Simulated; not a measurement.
`O[SiH]([SiH3])[TeH]` + `[OH][AlH2]` → `O[SiH]([SiH3])[O][AlH2]` + H₂Te at 700 K and 1 bar (ligand exchange at the Si–Te bond).

Computed with an electronic-structure code on PBE0-D4/def2-TZVP structures; ΔE is electronic, products minus reactants. CCSD(T)/CBS adds triple-zeta CCSD(T) − MP2 to the extrapolated MP2 energy (def2 sets, frozen cores). This one scheme is used for every species. Elements past krypton have def2 core potentials. For Te outer-core shells are correlated without core-valence functions, which leaves a few kJ/mol of doubt a bond. Each species was taken in one conformer, which may not be the lowest.

```tsv
species	CCSD(T)/CBS energy (Eh)	H − E (kJ/mol)	S (J/(mol·K))
`O[SiH]([SiH3])[TeH]`	-924.72516	231.6	518.5
`[OH][AlH2]`	-319.03157	111.2	312.7
`O[SiH]([SiH3])[O][AlH2]`	-974.86715	276.7	580.2
H₂Te	-268.91024	57.2	261.6
```

H − E and S are ideal-gas, rigid-rotor, harmonic terms from PBE0-D4/def2-TZVP, for one conformer and one mirror image of each species. 1 Eh = 2625.50 kJ/mol, R = 8.31446 J/(mol·K).

Q: By hand: ΔE, ΔH, ΔS and ΔG.

A: ΔE = (-974.86715) + (-268.91024) − (-924.72516) − (-319.03157) = -0.02066 Eh = -54.2 kJ/mol. Δ(H − E) = 276.7 + 57.2 − 231.6 − 111.2 = -8.9, so ΔH = -63.1 kJ/mol. ΔS = 580.2 + 261.6 − 518.5 − 312.7 = 10.6 J/(mol·K). ΔG = -63.1 − 700 × (10.6)/1000 = -70.5 kJ/mol.

Q: By hand: the equilibrium constant, and the temperature at which ΔG would vanish if ΔH and ΔS stayed fixed.

A: log₁₀ K = −ΔG/(RT ln 10) = 5.3. ΔH and −TΔS have one sign here, so there is no such temperature.

The number of gas molecules stays the same, so ΔS is small and ΔH decides. A doubt of 5 kJ/mol in ΔE shifts log₁₀ K by 0.4 here. Other conformers and mirror images would add mixing entropy, several J/(mol·K) or more a flexible species. Modes under 60 cm⁻¹, often nearly free rotors, make the harmonic entropy too high. These are equilibria of isolated gas molecules and say nothing of rates. Largest T1 diagnostic: 0.013 (customary marks: 0.02 for closed shells, 0.045 for open ones).

ΔS is within the doubt of such terms, so its sign, and with it that verdict, could turn.

Wall times of runs on species here (3 to 12 atoms): PBE0-D4/def2-TZVP relaxation (4 runs), 1.4 to 55 s each; PBE0-D4/def2-TZVP vibrational analysis (4 runs), 1.5 s to 3.4 min each. They ran on 2 to 4 threads of Arm Neoverse V1 (where recorded). Some hosts were shared, so the times are rough. The program was a development build.
